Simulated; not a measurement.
Reactions of AlFH7NSi2 (`F[SiH2][AlH][NH][SiH3]`).

Isolated molecules relaxed with PBE0-D4/def2-TZVP; ΔE leaves out vibrations. CCSD(T)/CBS is the MP2 limit (def2-TZVPP, def2-QZVPP) plus CCSD(T) − MP2 in def2-TZVPP, frozen cores. This one scheme is used for every species. One conformer a species, not always the lowest.

| reaction | CCSD(T)/CBS(def2) (kJ/mol) |
| --- | --- |
| `F[SiH2][AlH][NH][SiH3]` + `CBCC` → `[CH3][AlH][SiH2]F` + `CCBN[SiH3]` | -19 |
| `F[SiH2][AlH][NH][SiH3]` + `BO` → `BO[SiH2]F` + `[AlH2][NH][SiH3]` | ? |
| `F[SiH2][AlH][NH][SiH3]` + `C[SiH2]N` → `C[SiH2]N[SiH2]F` + `[AlH2][NH][SiH3]` | -94 |
| `F[SiH2][AlH][NH][SiH3]` + `C[SiH2]C` → `C[SiH2]C[SiH2]F` + `[AlH2][NH][SiH3]` | -22 |
| `F[SiH2][AlH][NH][SiH3]` + `B[SiH2]N` → `B[SiH2]N[SiH2]F` + `[AlH2][NH][SiH3]` | ? |
| `F[SiH2][AlH][NH][SiH3]` + `O[SiH2]S` → `O[SiH2]S[SiH2]F` + `[AlH2][NH][SiH3]` | -79 |

Fill in the missing values. (An estimate is asked.)

The calculation gave: `F[SiH2][AlH][NH][SiH3]` + `BO` → `BO[SiH2]F` + `[AlH2][NH][SiH3]`: -111.2 kJ/mol; `F[SiH2][AlH][NH][SiH3]` + `B[SiH2]N` → `B[SiH2]N[SiH2]F` + `[AlH2][NH][SiH3]`: -85.4 kJ/mol.

Largest T1 diagnostic: 0.014, for `BO`.

Wall-clock times of runs on species here (5 to 15 atoms): PBE0-D4/def2-TZVPP single point (15 runs), 0.65 to 4.7 s each; CCSD(T)/def2-TZVPP single point (15 runs), 2.5 s to 15 min each. They ran on 2 to 4 threads of various AMD EPYC, Arm Neoverse and Intel Xeon processors (where recorded). Some hosts were shared, and the program was a development build.
